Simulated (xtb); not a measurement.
xtb input:

```bash
xtb mol.xyz --gfn 2 --sp --chrg 2 --uhf 1
```
mol.xyz:
```
3

Sb     0.36954007    -0.02857774     0.44969742
Cl     0.78583708     0.32362001    -1.75797415
Cl    -1.89445728    -0.23788677     0.40888190
```

**Question.** Predict the final energy.

**Answer.** -10.15726 Eh (GFN2-xTB).
